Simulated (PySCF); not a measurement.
Mapped SMILES: `[SiH3:1][S:2][c:3]1[cH:4][cH:5][cH:6][s:7]1` (H(Xn): hydrogen on atom n).

Geometry: PBE0-D3(BJ)/def2-SVP; GIAO absolute shieldings from PySCF 2.14, gas phase, non-relativistic, averaged over equivalent atoms.

At PBE0/pcSseg-1 (170 basis functions, 20 s wall time on 1 thread of an Arm Neoverse V1, shared host):
| atoms | σ (ppm) |
| --- | --- |
| Si1 | 406.3 |
| S7 | 267.3 |
| S2 | 600.9 |
| C3 | 41.4 |
| C5 | 51.6 |
| C4 | 53.1 |
| C6 | 54.2 |
| H(C5) | 24.20 |
| H(C4) | 24.25 |
| H(C6) | 24.38 |
| H(Si1) | 26.42 |

Q: Predict the values at B3LYP/pcSseg-2 on the same geometry.

A: 
| atoms | σ at B3LYP/pcSseg-2 | change |
| --- | --- | --- |
| Si1 | 384.5 | -21.8 |
| S7 | 225.1 | -42.2 |
| S2 | 557.2 | -43.7 |
| C3 | 28.2 | -13.2 |
| C5 | 42.9 | -8.7 |
| C4 | 43.9 | -9.2 |
| C6 | 45.1 | -9.1 |
| H(C5) | 24.29 | +0.09 |
| H(C4) | 24.33 | +0.08 |
| H(C6) | 24.34 | -0.04 |
| H(Si1) | 26.58 | +0.16 |

The largest change is at S2 (sulfur bonded to C, Si). Cost: 357 basis functions, 66 s wall time on 1 thread of an Arm Neoverse V1, shared host. The order of the carbon signals is the same at both levels.
